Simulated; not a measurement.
Consider the formal exchange of groups at a C–Ga bond: `C=[CH][Ga]([Cl])[Cl]` + `CCCl` → `C=CC(C)Cl` + `[Cl][GaH][Cl]`.

Computed with an electronic-structure code on PBE0-D4/def2-TZVP structures; ΔE is electronic, products minus reactants. CCSD(T)/CBS adds triple-zeta CCSD(T) − MP2 to the extrapolated MP2 energy (def2 sets, frozen cores). Functionals use def2-TZVPP. B3LYP here is the variant with VWN-RPA as its local correlation; programs differ in this. For Ga outer-core shells are correlated without core-valence functions, which leaves a few kJ/mol of doubt a bond. Scalar relativity is left out up to krypton. One conformer a species, not always the lowest.

```json
{"level": "r2SCAN0-D4", "ΔE (kJ/mol)": "26.8"}
{"level": "B3LYP", "ΔE (kJ/mol)": "29.6"}
```

Question: What does CCSD(T)/CBS give? (Best estimate.)

Answer: the program gave: +31.4 kJ/mol. The listed levels differ from it by -4.6, -1.8 kJ/mol.

Largest T1 diagnostic among the species: 0.012.

At CCSD(T), def2-SVP lies −12.1 kJ/mol from the extrapolated value and def2-TZVPP −1.1 kJ/mol. Leaving LDA and LC-ωPBE aside and taking each functional with its dispersion term where it has one, the values, not all of them listed here, spread over 12.1 kJ/mol, from B97M-V to B2PLYP. LDA lies −12.0 kJ/mol from PBE without D4.

CCSD(T)/CBS has its own doubt, a few kJ/mol and more with outer-core shells, so smaller differences from it don't rank the levels.

Wall times of runs on species here (4 to 12 atoms): LC-wPBE/def2-TZVPP single point (3 runs), 1.9 to 2.7 s each; CCSD(T)/def2-SVP single point (4 runs), 1.2 to 5.5 s each; PBE0-D4/def2-TZVP relaxation (4 runs), 12 to 31 s each; PBE0-D4/def2-TZVP vibrational analysis (4 runs), 53 s to 2.8 min each. They ran on 2 to 4 threads of Arm Neoverse V1 or Arm Neoverse V2 (where recorded). Some hosts were shared, so the times are rough. The program was a development build.
